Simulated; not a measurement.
Calculated with an electronic-structure code (gas phase, PBE0-D4/def2-TZVP geometries, no zero-point term in ΔE). CBS: MP2 limit from def2 TZ/QZ plus the TZ coupled-cluster correction, frozen cores. DFT in def2-TZVPP. B3LYP here is the variant with VWN-RPA as its local correlation; programs differ in this. Each species was taken in one conformer, which may not be the lowest.

Consider the cleavage of the B–B bond: `BBC[SiH3]` + `C=C([SiH3])S` → `BSC(=C)[SiH3]` + `BC[SiH3]`.

```tsv
level	ΔE (kcal/mol)	difference from CCSD(T)/CBS
PBE-D4	-26.6	1.4
r2SCAN-D4	-26.9	1.1
PBE0-D4	-26.9	1.1
B3LYP-D4	-26.8	1.2
ωB97X-V	-26.3	1.7
ωB97M-V	-27.4	0.6
B2PLYP	-27.6	0.4
PBE	-26.1	1.9
r2SCAN	-26.8	1.2
PBE0	-26.4	1.6
B3LYP	-25.9	2.1
HF/def2-TZVPP	-25.4	2.6
MP2/def2-TZVPP	-30.0	-2.0
SCS-MP2/def2-TZVPP	-28.8	-0.8
CCSD/def2-TZVPP	-27.1	0.9
CCSD(T)/def2-TZVPP	-28.1	-0.1
HF/def2-QZVPP	-25.4	2.6
MP2/def2-QZVPP	-29.9	-1.9
SCS-MP2/def2-QZVPP	-28.7	-0.7
HF/CBS(def2)	-25.3	2.7
MP2/CBS(def2)	-29.9	-1.9
CCSD/CBS(def2)	-26.9	1.1
CCSD(T)/CBS	-28.0	0
```

Largest T1 diagnostic among the species: 0.014.

In def2-TZVPP, CCSD(T) changes the Hartree–Fock value by −2.7 kcal/mol (the triples alone add −1.1 kcal/mol) and MP2 changes it by −4.5 kcal/mol. The D4 term adds −0.9 kcal/mol with B3LYP and −0.4 kcal/mol with PBE0; it sums over pairs of atoms, weighted by their polarisabilities, and B3LYP, whose exchange is more repulsive, gets the larger term.

CCSD(T)/CBS has its own doubt, a few kJ/mol and more with outer-core shells, so smaller differences from it don't rank the levels.

Wall-clock times of runs on species here (10 to 12 atoms): PBE-D4/def2-TZVPP single point (4 runs), 2.7 to 4.3 s each on 2 to 4 threads; r2SCAN-D4/def2-TZVPP single point (4 runs), 4.7 to 8 s each on 2 to 4 threads; PBE0-D4/def2-TZVP relaxation (4 runs), 18 to 43 s each on 2 to 4 threads; PBE0-D4/def2-TZVP vibrational analysis (3 runs), 96 s to 3.5 min each on 2 threads. They ran on Arm Neoverse V1 or Arm Neoverse V2. The hosts were shared, so the times are rough. The program was a development build.
